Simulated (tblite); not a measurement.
Species: C6H5O3 (doublet state).
Z-matrix (Å and degrees, GFN2-xTB geometry), rows numbered from 1:
```
O 
C   1  1.2121
C   2  1.4831  1  121.79
C   3  1.3228  2  118.93  1  -179.24
O   4  1.3143  3  127.05  2     0.12
C   5  1.3560  4  117.46  3    -0.85
C   6  1.5092  5  112.65  4  -179.47
O   7  1.3961  6  113.76  5  -168.12
C   6  1.3453  5  122.07  4     0.74
H   3  1.0749  2  117.16  1     0.74
H   7  1.1006  6  108.39  5   -42.87
H   7  1.0957  6  108.77  5    73.98
H   8  0.9644  7  109.80  6    63.77
H   9  1.0788  2  117.34  1    -1.89
```

Level: GFN2-xTB in tblite, geometry and Hessian alike; calculated harmonic values, unscaled, isolated species. Errors from tens to a few hundred cm⁻¹ against measured bands are possible. One conformer, not necessarily the lowest. Open shells enter through the occupations alone, without spin polarisation, and single modes of such species can be off by tens of per cent.

Harmonic wavenumbers (cm⁻¹): 61.5, 126.8, 153.4, 179.0, 353.1, 397.4, 435.3, 457.4, 483.6, 519.3, 569.5, 648.3, 737.7, 820.9, 832.5, 889.5, 924.5, 948.9, 1047.4, 1085.6, 1129.2, 1149.2, 1163.7, 1229.6, 1239.0, 1301.4, 1330.6, 1435.9, 1578.2, 1618.0, 1724.1, 2871.9, 2949.1, 3101.6, 3137.0, 3533.0.

A = 3119, B = 1275, C = 914.6 MHz; mass 125.024 u (most abundant isotopes); point group C1, symmetry number 1; spin multiplicity 2.

Zero-point energy?

Half the sum of the wavenumbers: 21082 cm⁻¹ = 252.19 kJ/mol.

Give the ideal-gas entropy at 200 K and 1 bar in the rigid-rotor, harmonic-oscillator model (classical rotation).

Translation 160.78, rotation 115.82, vibration 50.85, spin (R ln 2) 5.76: S = 333.2 J/(mol K).

And Cp and H(200 K) − H(0)?

Cp = 96.64 J/(mol K), of which vibrations give 63.38 (their classical limit is 36 R = 299.3); H(200 K) − H(0) = 12.51 kJ/mol without the zero-point energy, 5.86 from vibrations.

What must be added to the electronic energy to get the Gibbs energy at 200 K and 1 bar?

ZPE + [H(200 K) − H(0)] − T·S = 252.19 + 12.51 − 66.64 = 198.06 kJ/mol.

Which modes carry the vibrational entropy at 200 K?

61.5 cm⁻¹: 15.16; 126.8 cm⁻¹: 9.36; 153.4 cm⁻¹: 7.90; 179.0 cm⁻¹: 6.76; 353.1 cm⁻¹: 2.49; 397.4 cm⁻¹: 1.94 J/(mol K); the other 30 give 7.23 together.

Hindered rotation and anharmonicity are outside this model. Other conformers, if any are populated, would add a mixing term that is left out. The structure is chiral; the term R ln 2 for an equal mix with its mirror image is left out.

The run took 0.41 s wall on an AMD EPYC 9B14 with one thread, on a shared host. This covers the Hessian and the dipole derivatives.
